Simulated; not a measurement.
Basis sets compared for InEt2(OiPr) (C7H17InO). Charge 0, multiplicity 1. Geometry PBE0-D4/def2-SVP. The program on 4 threads of Arm Neoverse V1 on a shared host; times are rough, and most runs start from earlier orbitals.

Cartesian coordinates in Å:
```
In 0.4252 0.6321 1.0545
C -0.8501 1.7209 2.4202
C -2.2048 2.0558 1.8091
H -0.3209 2.6199 2.7742
H -0.9621 1.0647 3.3006
H -2.8842 2.5056 2.5536
H -2.1132 2.7742 0.9794
H -2.6980 1.1626 1.3976
C 2.5044 0.1929 0.6046
C 3.0168 0.9056 -0.6435
H 2.5637 -0.9015 0.4823
H 3.1125 0.4491 1.4867
H 4.0645 0.6355 -0.8621
H 2.4275 0.6492 -1.5387
H 2.9871 2.0027 -0.5397
O -0.8411 -0.2567 -0.2610
C -0.4777 -1.2055 -1.2175
C -1.4862 -1.1604 -2.3565
C -0.3980 -2.5958 -0.5956
H 0.5247 -0.9805 -1.6509
H -2.4916 -1.3966 -1.9726
H -1.2370 -1.8766 -3.1556
H -1.5212 -0.1496 -2.7894
H 0.3631 -2.6214 0.2020
H -1.3681 -2.8590 -0.1444
H -0.1354 -3.3675 -1.3371
```

In the def2 sets In takes a core potential; there is no spin–orbit coupling.

Binding counts from free atoms (In doublet, C triplet, H doublet, O triplet) in the same basis, without a counterpoise term.

```tsv
level	functions	energy (Eh)	HOMO (eV)	LUMO (eV)	binding per atom (eV)	wall time
PBE-D4/def2-SVP	223	-541.6118	-5.27	-1.49	4.03	4.3 s
PBE0-D4/def2-SVP	223	-541.6689	-6.65	-0.80	3.98	7 s
```

**Question.** Estimate the rows for PBE-D4/def2-TZVP, PBE0-D4/def2-TZVP.

**Answer.** 
| level | functions | energy (Eh) | HOMO (eV) | LUMO (eV) | binding per atom (eV) | wall time |
| --- | --- | --- | --- | --- | --- | --- |
| PBE-D4/def2-TZVP | 400 | -542.0157 | -5.41 | -1.61 | 4.00 | 8.5 s |
| PBE0-D4/def2-TZVP | 400 | -542.0623 | -6.74 | -0.91 | 3.95 | 16 s |
